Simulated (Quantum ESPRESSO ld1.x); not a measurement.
Problem. U2+, configuration [Rn] 5f4. All-electron calculation, scalar-relativistic Kohn-Sham, LDA (Slater exchange, Perdew-Zunger correlation), spin-polarised, spherical densities, point nucleus; open shells are filled with parallel spins first. Program: ld1.x of Quantum ESPRESSO 7.5. Some entries of the table are withheld. Estimate them.

orbital  occ.  eigenvalue (hartree)  r(max) (bohr)
1s down     1              -4264.16         0.0081
1s up       1              -4264.16         0.0081
2s up       1              -797.591          0.048
2s down     1              -797.590          0.048
2p up       3              -662.488          0.041
2p down     3              -662.487          0.041
3s up       1              -201.596          0.136
3s down     1              -201.585          0.136
3p up       3              -164.118          0.140
3p down     3              -164.106          0.140
3d up       5              -131.671          0.114
3d down     5              -131.662          0.114
4s up       1              -51.5739          0.305
4s down     1              -51.5655          0.305
4p up       3              -39.3362          0.326
4p down     3              -39.3285          0.326
4d up       5              -27.0531          0.328
4d down     5              -27.0447          0.328
4f up       7              -14.0238          0.284
4f down     7              -14.0119          0.284
5s up       1              -11.7358          0.633
5s down     1              -11.6970          0.633
5p up       3              -7.95138          0.702
5p down     3              -7.90093          0.702
5d up       5              -3.99056          0.798
5d down     5              -3.92747          0.798
6s up       1              -2.17311           1.35
6s down     1              -2.10334           1.35
6p up       3              -1.28121           1.63
6p down     3              -1.22477           1.64
5f up       4              -0.52352            (1)
5f down     0              -0.45884            (2)

Solution. 
(1) 5f up r(max) (bohr): 1.08
(2) 5f down r(max) (bohr): 1.08

Time and hardware: the calculation behind this took 0.91 s of wall time on one thread (processor not recorded).
